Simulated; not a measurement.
Input (PBE0/6-31G*):

Input:
```yaml
crystal:
  periodic: [false, false, false]
  atoms:
    - {symbol: C, position_ang: [-3.98469509, 0.71953996, -0.32290983]}
    - {symbol: C, position_ang: [-2.55189163, 1.00957825, 0.11443741]}
    - {symbol: C, position_ang: [-1.59378854, -0.14037010, -0.18327224]}
    - {symbol: C, position_ang: [-0.15706650, 0.14369192, 0.25735282]}
    - {symbol: C, position_ang: [0.76466919, -0.99207322, -0.03493546]}
    - {symbol: S, position_ang: [2.47073206, -0.96621148, 0.17126650]}
    - {symbol: C, position_ang: [2.91181306, 0.76702464, -0.12695472]}
    - {symbol: H, position_ang: [-4.64833386, 1.55696519, -0.10008016]}
    - {symbol: H, position_ang: [-4.03643909, 0.53010523, -1.39776625]}
    - {symbol: H, position_ang: [-4.37941105, -0.16289602, 0.18641443]}
    - {symbol: H, position_ang: [-2.19284735, 1.91555883, -0.38493642]}
    - {symbol: H, position_ang: [-2.53275641, 1.22612517, 1.18753103]}
    - {symbol: H, position_ang: [-1.60318050, -0.35723495, -1.25604840]}
    - {symbol: H, position_ang: [-1.95010926, -1.04784908, 0.31585161]}
    - {symbol: H, position_ang: [0.19083439, 1.05835310, -0.23437835]}
    - {symbol: H, position_ang: [-0.15516130, 0.37433961, 1.33531716]}
    - {symbol: H, position_ang: [0.36832351, -2.00000300, -0.05661498]}
    - {symbol: H, position_ang: [3.99662676, 0.82025576, -0.05306440]}
    - {symbol: H, position_ang: [2.47278769, 1.42516433, 0.62034232]}
    - {symbol: H, position_ang: [2.60371050, 1.07615108, -1.12513957]}
basis:
  gaussian:
    orbitals: 6-31G*
hamiltonian:
  xc: {name: PBE0}
magnetization: {spin_polarized: true, initial_magnetization: 1}
```

End of the output:

```
integrals: 0.12 GiB planned
1453 factors; integrals over basis functions are off by at most 7.1e-4 eV
0.18 GiB of the device are held for the grids
0.88 GiB of device memory are held for the factors and their scratch space
mean field: 0.45 GiB planned
mean field evaluation 1: about -17246.4369 eV, gradient 4.4e1 eV
mean field evaluation 2: about -17243.0115 eV, gradient 5.0e1 eV
mean field evaluation 4: about -17255.7558 eV, gradient 2.7e0 eV
mean field evaluation 8: about -17256.3010 eV, gradient 2.8e-1 eV
mean field evaluation 16: about -17256.3018 eV, gradient 6.1e-4 eV
mean field -17256.30184211 eV, -634.1573959560 hartree, gradient 2.6e-5 eV, S^2 0.755090; 0 other end points of the search recorded, 0 dependent functions left out
reference -17256.30186564 eV, -634.1573968209 hartree; 33, 32 occupied and 102, 103 virtual orbitals, 1453 factors
Total energy: -17256.30186564 eV, -634.1573968209 hartree
```

It need not be the lowest isomer of its formula.
